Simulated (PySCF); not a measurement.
Telling isomers of C3H9Cl3Si2 apart by NMR

- σ from GIAO-PBE0/pcSseg-1
- geometry from GFN2-xTB
- program: PySCF
- averaged over atoms made equivalent by symmetry, fast rotation or ring inversion, non-relativistic Hamiltonian, in vacuum, one computed conformer

δ = σ(ref) − σ, references computed at the same level: TMS for ¹H, ¹³C. Where no couplings were computed, multiplicities follow the n + 1 count of equivalent neighbours, and m marks all less simple cases (inequivalent or close neighbours, rings, F or P nearby). Shifts are as computed. Against solution values, carbons near 30 ppm lie about +3 ppm off and those near 130 ppm about +5 ppm. Of 1211 compounds with measured shifts, 218 miss one by over three times the rms of a fit or turn the order of signals round; such compounds aren't used in these exercises.

(1) Tabulate the signals of `C[Si](C)(Cl)[Si](C)(Cl)Cl`, `C[Si](C)(C)[Si](Cl)(Cl)Cl` and their relative energies.

(2) What is the quickest way to tell C[Si](C)(Cl)[Si](C)(Cl)Cl from C[Si](C)(C)[Si](Cl)(Cl)Cl?

Results:

(1) 
```tsv
SMILES	carbon types	δC	δH	E rel. (kcal/mol)
C[Si](C)(Cl)[Si](C)(Cl)Cl	3×CH3	10.9, 4.6	0.78 (s, 3H), 0.53 (s, 6H)	0.0
C[Si](C)(C)[Si](Cl)(Cl)Cl	3×CH3	-2.8	0.23 (s, 9H)	2.2
```

Energies are electronic energies at PBE0/pcSseg-1 on these geometries, without zero-point or thermal terms, each for the one conformer computed, which needn't be the lowest.

(2) Count the carbon signals: 2 against 1. The first has a methyl carbon bonded to Si (CH3) at 10.9 ppm, the second a methyl carbon bonded to Si (CH3) at -2.8 ppm. In the proton spectra the most deshielded non-exchanging signals are 0.78 (s, 3H) and 0.23 (s, 9H).

Cost: of two timed runs behind this (PBE0/pcSseg-1 NMR shielding; inputs of 17 atoms), the shorter took 32 s of wall time and the longer 43 s, on one thread (processor not recorded).
